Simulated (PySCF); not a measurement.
# Ra(II) with different ligands

Computed with PySCF 2.14.0, PBE0, def2-SVP on the ligands, density fitting, scalar-relativistic core potentials, no spin-orbit coupling, vacuum. The metal has CRENBL with ECP78. Each complex is relaxed within the symmetry of a template of the same shape. Distances are means of the shortest metal–ligand contacts, charges and spins Mulliken's.

| complex | point group | M–first ligand (Å) | charge on M (e) | HOMO–LUMO gap (eV) | strongest infrared band, degenerate modes summed (cm⁻¹) | unstable modes (below −25 cm⁻¹) |
| --- | --- | --- | --- | --- | --- | --- |
| [RaOF]− | Cs | 2.217 | 0.39 | 1.84 | 373 | 0 |
| [RaOCl]− | Cs | 2.188 | 0.39 | 1.96 | 543 | 0 |
| [RaSF]− | Cs | 2.791 | 0.35 | 1.88 | 399 | 0 |

Q: What does the calculation give for [RaO(OH)]−?

A: point group: Cs, M–first ligand (Å): 2.220, charge on M (e): 0.31, HOMO–LUMO gap (eV): 1.91, strongest infrared band, degenerate modes summed (cm⁻¹): 346, unstable modes (below −25 cm⁻¹): 0.
```xyz
4

Ra   -0.0528   -0.0448   -0.5638
O     1.3337    0.0364    1.1682
O    -2.2976    0.0208    0.4569
H    -2.4380    0.0768    1.4086
```

One start shape was tried for each, so a minimum needn't be the lowest isomer. Small gap, closed shell not tested for a spin-broken solution: [RaOF]−, [RaO(OH)]−, [RaOCl]−, [RaSF]−.

Run times: 12 timed runs behind this (inputs of 3 to 4 atoms) took 3.2 to 27 s of wall time each (median 9.9 s), on 2 threads of various Arm Neoverse and Intel Xeon processors. The hosts were shared, so the times are rough.
